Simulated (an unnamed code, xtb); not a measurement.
# C2H5BrSeSi: 3 structures ranked

3 gas-phase structures of C2H5BrSeSi, from a drawn sample of its isomers (lower ones may exist). Each was relaxed with GFN2-xTB; where two conformers were screened, the lower at r2SCAN-D4/def2-SVP is listed:

A. `C=C(Br)[Se][SiH3]`, a singlet
B. `Br[Si@@H]1CC[Se]1`, a singlet
C. `C=C[Se][SiH2]Br`, a singlet

**Question.** Which do you expect lowest at r2SCAN-D4/def2-SVP, and how would the others follow?

**Answer.** Calculated order at r2SCAN-D4/def2-SVP: B (0.0), C (83.9), A (225.9) kJ/mol.

Energies above the lowest of each column, in kJ/mol; the last columns are at B3LYP/def2-SVP geometries:

| structure | GFN2-xTB | HF/STO-3G | r2SCAN-D4/def2-SVP | B3LYP/def2-SVP | CCSD(T)/def2-SVP + ΔMP2/def2-TZVPP |
| --- | --- | --- | --- | --- | --- |
| B | 0.0 | 0.0 | 0.0 | 0.0 | 0.0 |
| C | 46.1 | 158.0 | 83.9 | 62.9 | 71.3 |
| A | 158.9 | 276.1 | 225.9 | 206.5 | 214.6 |

Every level run on B puts it lowest or level with the lowest. Flexible structures stand in one conformer each, not always the lowest. ΔMP2 is the change of the MP2 energy from the smaller to the larger basis.

Programs: unnamed code, xtb 6.7.1.

Wall times with 10 atoms in the input: unnamed code (15 runs), 0.3 to 82 s each. They ran on 4 threads of Arm Neoverse V1. Each time covers all that its run computed. The hosts were shared, and the unnamed code was a development build.
